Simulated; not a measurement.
Results of a calculation; reference values are marked as such.
Question: Level of theory: scalar-relativistic Kohn-Sham, exchange-only LDA, spin-polarised, spherical densities, finite nucleus; open shells are filled with parallel spins first (spin-orbit coupling, left out, can overturn this in heavy ions); Fermi nuclear charge, rms radius of each element as measured or else 0.836 A^(1/3) + 0.57 fm (a radial shooting solver on a logarithmic mesh with Libxc functionals). Response by self-consistent Sternheimer equations with the Hartree and adiabatic exchange-only LDA kernel, the relativistic mass of each level held fixed and spin-orbit coupling left out. For heavy and open-shell atoms this level of theory can miss by tens of per cent. Rank Zr, Ni, Rh, Mn+, Pu, Pb2+ (NIST ground configurations) by static dipole polarisability, largest first.

Answer: Pu 162.7, Zr 126.8, Rh 56.91, Ni 47.86, Mn+ 27.05, Pb2+ 13.24 bohr^3.

Time and hardware: 6 timed runs behind this took 1.3 to 4.6 s of wall time each (median 2.4 s), on one thread (processor not recorded).
